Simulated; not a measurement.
Reactions of CH2F4Ge, SMILES `[F][GeH2][C](F)(F)F`.

Program: an electronic-structure code. Geometries: PBE0-D4/def2-TZVP. ΔE: electronic, gas phase. CBS: MP2 limit from def2 TZ/QZ plus the TZ coupled-cluster correction, frozen cores. This one scheme is used for every species, atoms too. DFT in def2-TZVPP. B3LYP here is the variant with VWN-RPA as its local correlation; programs differ in this. Open shells (•) are unrestricted, without spin–orbit coupling. Spin–orbit coupling would lower the free atoms: a little for C, F; clearly for Ge. Bonds to Br, Ge are less sure, by a few kJ/mol each and by 10 to 20 or more in all where they break to atoms, as the def2 sets lack core-valence functions. Scalar relativity is left out up to krypton. Each species was taken in one conformer, which may not be the lowest.

```tsv
reaction	MP2/CBS(def2) (kJ/mol)	HF/CBS(def2) (kJ/mol)	B3LYP-D4 (kJ/mol)
`[F][GeH2][C](F)(F)F` → `FC(F)F` + `[F][GeH]`	75	41	52
`[F][GeH2][C](F)(F)F` → `[F][GeH2][F]` + `F[C]F`	144	89	136
`[F][GeH2][C](F)(F)F` → `F[C](F)F`• + `[F][GeH2]`•	347	218	307
`[F][GeH2][C](F)(F)F` + H₂ → `F[C](F)(F)[GeH3]` + H–F	26	32	33
`[F][GeH2][C](F)(F)F` + H₂S → `[F][GeH2][SH]` + `FC(F)F`	-106	-113	-97
`[F][GeH2][C](F)(F)F` + `FC(F)Br` → `FC(F)(F)C(F)(F)Br` + `[F][GeH3]`	6	2	13
`[F][GeH2][C](F)(F)F` + `OC(F)(F)F` → `[F][GeH2][O]C(F)(F)F` + `FC(F)F`	-93	-111	-87
`[F][GeH2][C](F)(F)F` + `O[SiH3]` → `[F][GeH2][O][SiH3]` + `FC(F)F`	-109	-132	-100
`[F][GeH2][C](F)(F)F` → C• + 4 F• + Ge• + 2 H•	2922	1896	2770
`[F][GeH2][C](F)(F)F` + `BCS` → `BC[S][GeH2][F]` + `FC(F)F`	-114	-114	-103
```

Question: Give the CCSD(T)/CBS values in the same order. (An estimate is asked.)

Answer: The calculation gave: 66, 132, 340, 23, -100, 5, -89, -105, 2808, -107 kJ/mol.

Largest T1 diagnostic: 0.017, for `F[C]F`.

Wall times of runs on species here (2 to 11 atoms): PBE0-D4/def2-TZVPP single point (21 runs), 0.05 to 9 s each on 2 to 4 threads; PBE0-D4/def2-TZVP vibrational analysis (19 runs), 0.15 s to 2.3 min each on 2 to 4 threads, plus one NVIDIA H100 GPU for one of the runs. They ran on various AMD EPYC and Arm Neoverse processors (where recorded). Some hosts and some GPUs were shared with other jobs. The program was a development build.
